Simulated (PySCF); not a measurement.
Ra: ionisation energy

Ra [Rn] 7s2 (1S) → Ra⁺ [Rn] 7s1 (2S), as a difference of total energies. Calculation: PySCF 2.14, in aug-cc-pVTZ-X2C (10s9p7d4f, 100 functions); the spin-free X2C one-electron Hamiltonian (Gaussian nucleus). Correlated levels: valence: [Rn] frozen. The calculations carry no spin-orbit coupling.

```csv
method,ionisation energy (eV),error (eV)
UHF,4.329,-0.949
LDA,5.459,+0.181
PBE,5.267,-0.011
PBE0,5.179,-0.099
r2SCAN,4.977,-0.301
MP2 (valence),4.753,-0.525
SCS-MP2 (valence),4.838,-0.440
```

Reference: 5.278 eV (measured; NIST Atomic Spectra Database, ionization energies).

Errors of the correlated levels include the incompleteness of this basis and the frozen core.

MP2 underrates the near-degeneracy of ns² with np² in the lower species.
